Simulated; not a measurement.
Reaction (substitution at a C–O bond): `C#C[O][GeH2][SiH3]` + `N=CO` → `C#C/N=C/O` + `[OH][GeH2][SiH3]`

Program: an electronic-structure code. Geometries: PBE0-D4/def2-TZVP. ΔE: electronic, gas phase. CBS: MP2 limit from def2 TZ/QZ plus the TZ coupled-cluster correction, frozen cores. This one scheme is used for every species. Functionals use def2-TZVPP. For Ge outer-core shells are correlated without core-valence functions, which leaves a few kJ/mol of doubt a bond. Scalar relativity is left out up to krypton. One conformer a species, not always the lowest.

```
             level  ΔE (kJ/mol)  difference from CCSD(T)/CBS
            PBE-D4        -31.1                         -5.5
         revPBE-D4        -30.4                         -4.8
           PBE0-D4        -28.3                         -2.7
        r2SCANh-D4        -29.7                         -4.1
          BHLYP-D4        -23.2                          2.4
           ωB97M-V        -21.1                          4.5
              BLYP        -35.3                         -9.7
              PBE0        -31.5                         -5.9
           r2SCANh        -30.7                         -5.1
             BHLYP        -28.6                         -3.0
           LC-ωPBE        -24.4                          1.2
RPA@PBE/def2-TZVPP        -20.1                          5.5
       HF/def2-SVP        -21.5                          4.1
SCS-MP2/def2-TZVPP        -25.9                         -0.3
CCSD(T)/def2-TZVPP        -24.5                          1.1
    MP2/def2-QZVPP        -28.6                         -3.0
       CCSD(T)/CBS        -25.6                            0
```

Largest T1 diagnostic among the species: 0.015.

From BLYP to BHLYP (50 % exact exchange), in def2-TZVPP and without D4, ΔE moves by +6.7 kJ/mol. At CCSD(T), def2-SVP lies +3.5 kJ/mol from the extrapolated value and def2-TZVPP +1.1 kJ/mol. Leaving LDA and LC-ωPBE aside and taking each functional with its dispersion term where it has one, the values spread over 9.9 kJ/mol, from PBE-D4 to ωB97M-V.

CCSD(T)/CBS has its own doubt, a few kJ/mol and more with outer-core shells, so smaller differences from it don't rank the levels.

Wall times of runs on species here (6 to 11 atoms): LC-wPBE/def2-TZVPP single point (3 runs), 0.8 to 4 s each on 2 to 4 threads; PBE0-D4/def2-TZVPP single point (4 runs), 0.85 to 4.6 s each on 2 to 4 threads; CCSD(T)/def2-SVP single point (4 runs), 0.55 to 13 s each on 2 to 4 threads; wB97M-V/def2-TZVPP single point (4 runs), 2.5 to 16 s each on 2 to 4 threads; MP2/def2-QZVPP single point (3 runs), 6 to 34 s each on 2 to 4 threads; CCSD(T)/def2-QZVPP single point, 9.2 min on 2 threads. They ran on Arm Neoverse V1 or Arm Neoverse V2 (where recorded). Some hosts were shared, and the program was a development build.
